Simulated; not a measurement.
The numbers below are computed, except where a source is named.
All-electron atom: Mt in [Rn] 5f14 6d7 7s2 (a chosen configuration; the ground configuration is not known).

Code: a radial shooting solver on a logarithmic mesh with Libxc functionals. Model: scalar-relativistic Kohn-Sham, LB94 model potential, spin-polarised, spherical densities, finite nucleus; open shells are filled with parallel spins first (spin-orbit coupling, left out, can overturn this in heavy ions); Fermi nuclear charge, rms radius 6.02 fm (estimated from 0.836 A^(1/3) + 0.57 fm).

Energy parts (hartree):
| part | energy |
|---|---|
| kinetic | 56527.2416 |
| electron-nucleus | -115180.5509 |
| Hartree | 15709.9446 |
(The LB94 potential has no energy functional, so no total or exchange-correlation energy is given.)

Orbitals (lengths in bohr, moments of r in powers of bohr):
orbital	occ.	eigenvalue (hartree)	<r>	<1/r>
1s down	1	-6578.490	0.01031	174.8
1s up	1	-6578.490	0.01031	174.8
2s up	1	-1322.289	0.04328	41.28
2s down	1	-1322.288	0.04328	41.28
2p up	3	-1012.747	0.04299	30.27
2p down	3	-1012.746	0.04299	30.27
3s up	1	-351.8377	0.1127	14.81
3s down	1	-351.8361	0.1127	14.81
3p up	3	-268.9615	0.1214	11.82
3p down	3	-268.9601	0.1214	11.82
3d up	5	-215.5765	0.1118	10.69
3d down	5	-215.5742	0.1118	10.69
4s up	1	-98.95285	0.2409	6.474
4s down	1	-98.95003	0.2409	6.474
4p up	3	-72.18321	0.2682	5.341
4p down	3	-72.18115	0.2682	5.341
4d up	5	-51.87537	0.2767	4.794
4d down	5	-51.87344	0.2767	4.794
4f up	7	-32.57252	0.2634	4.447
4f down	7	-32.57079	0.2634	4.447
5s up	1	-24.90306	0.4770	3.073
5s down	1	-24.89864	0.4770	3.074
5p up	3	-16.01215	0.5505	2.525
5p down	3	-16.00699	0.5506	2.525
5d up	5	-8.74549	0.6250	2.144
5d down	5	-8.74275	0.6253	2.143
6s down	1	-4.40124	0.9916	1.372
6s up	1	-4.38900	0.9922	1.372
5f down	7	-2.08959	0.7731	1.682
6p down	3	-2.08830	1.246	1.054
5f up	7	-2.08705	0.7726	1.684
6p up	3	-2.08313	1.252	1.049
7s up	1	-0.48994	2.614	0.4842
7s down	1	-0.45559	2.633	0.4823
6d up	5	-0.41394	1.944	0.6677
6d down	2	-0.39363	1.919	0.6786

The highest occupied level is 6d down at -10.711 eV. The electron density at the nucleus is 3.084e+07 e/bohr^3 (large components only). The spin density at the nucleus is -2.52 e/bohr^3 (1s 0.77, 2s -6.35, 3s 6.64, 4s 3.91, 5s -13.41, 6s 1.41, 7s 4.52). Summed over all electrons, <r^2> = 78.87 bohr^2, which gives a Langevin (diamagnetic) susceptibility term of -62.5 x 10^-6 cm^3/mol.

The calculation behind this took 9.4 s of wall time on one thread (processor not recorded).
